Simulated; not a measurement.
Input (CCSD(T)/6-31G):

Input:
```yaml
crystal:
  periodic: [false, false, false]
  atoms:
    - {symbol: F, position_ang: [-0.36358281, -1.27304471, 1.29021730]}
    - {symbol: H, position_ang: [-0.45913799, -2.18809968, 1.45584690]}
    - {symbol: C, position_ang: [0.83305584, 1.17748341, -0.69623475]}
    - {symbol: O, position_ang: [-0.36305827, 0.27079129, -0.74542317]}
    - {symbol: H, position_ang: [0.79829879, 1.75265651, -1.61475862]}
    - {symbol: H, position_ang: [1.68759742, 0.51057827, -0.67713904]}
    - {symbol: H, position_ang: [0.76397483, 1.79517634, 0.19388641]}
    - {symbol: H, position_ang: [-1.20857141, 0.74438533, -0.83829743]}
    - {symbol: H, position_ang: [-0.40378527, -0.38852515, 0.00930006]}
basis:
  gaussian:
    orbitals: 6-31G
total_charge: 1
magnetization: {spin_polarized: false}
correlation: {method: ccsd_t, electrons: outside_noble_gas}
```

Output:

```
Functional definition: HF
integrals: 0.01 GiB planned
469 factors; integrals over basis functions are off by at most 3.3e-4 eV
mean field: 0.08 GiB planned
mean field evaluation 1: about -5855.2083 eV, gradient 4.7e1 eV
mean field evaluation 2: about -5855.2055 eV, gradient 4.7e1 eV
mean field evaluation 4: about -5858.9496 eV, gradient 2.1e0 eV
mean field evaluation 8: about -5858.9641 eV, gradient 1.2e-4 eV
mean field evaluation 16: about -5858.9498 eV, gradient 2.1e0 eV
mean field -5858.96409004 eV, -215.3129589603 hartree, gradient 2.9e-6 eV, S^2 0.000000; 0 other end points of the search recorded, 0 dependent functions left out
3 core orbitals not correlated
reference -5858.96409004 eV, -215.3129589603 hartree; 11, 11 occupied and 25, 25 virtual orbitals, 469 factors
second order -9.35950924 eV of doubles, -0.00000000 eV of singles
coupled cluster: 0.08 GiB planned
cycle   1  -9.63452416 eV  change   -2.8e-1 eV  update   6.4e-2
cycle   2  -9.92968438 eV  change   -3.0e-1 eV  update   2.0e-2
cycle   3  -9.98849493 eV  change   -5.9e-2 eV  update   7.0e-3
cycle   4  -9.98930980 eV  change   -8.1e-4 eV  update   1.4e-3
cycle   5  -9.98960074 eV  change   -2.9e-4 eV  update   4.7e-4
cycle   6  -9.98958868 eV  change    1.2e-5 eV  update   1.5e-4
cycle   7  -9.98950745 eV  change    8.1e-5 eV  update   5.1e-5
cycle   8  -9.98948833 eV  change    1.9e-5 eV  update   2.1e-5
perturbative correction -0.11867456 eV, -0.0043612095 hartree
Total energy: -5869.07225292 eV, -215.6844270949 hartree
```

It need not be the lowest isomer of its formula.
